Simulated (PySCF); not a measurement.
Consider methyldichloroborane, `CB(Cl)Cl` (CH3BCl2). Coordinates in Å; atoms count from 1 in this order:
```
C    -0.7344   -0.1897   -0.0160
B     0.7808    0.1674   -0.0254
Cl    2.0252   -1.0676   -0.0140
Cl    1.3035    1.8442   -0.0194
H    -1.1623    0.1156    0.9552
H    -0.9296   -1.2603   -0.1601
H    -1.2751    0.3917   -0.7797
```

Computed at M06-2X/def2-TZVP // PBE0-D3(BJ)/def2-SVP with PySCF (density fitting, grid level 3). Thermal corrections: PBE0-D3(BJ)/def2-SVP frequencies, unscaled, ideal gas at 298.15 K and 1 bar, quasi-RRHO entropy.

Problem. Rank these bonds by dissociation enthalpy, weakest first.
A. C1–B2
B. B2–Cl3
C. C1–H

Solution. C (395 kJ/mol), A (438 kJ/mol), B (506 kJ/mol).

Problem. For C1–H, what are ΔE (electronic) and ΔG(298 K) of the homolysis?

Solution. ΔE = 422 and ΔG = 364 kJ/mol, beside ΔH = 395 kJ/mol. The radicals are `[CH2]B(Cl)Cl` and H•.

Caveats: spin-orbit coupling is left out of the energies, which matters for open shells on the heavier atoms.

Time and hardware: the PySCF run behind this (7 atoms in its input) took 4.8 min of wall time on one thread of Arm Neoverse V1, with a peak memory of 0.38 GiB. The host was shared with other jobs.
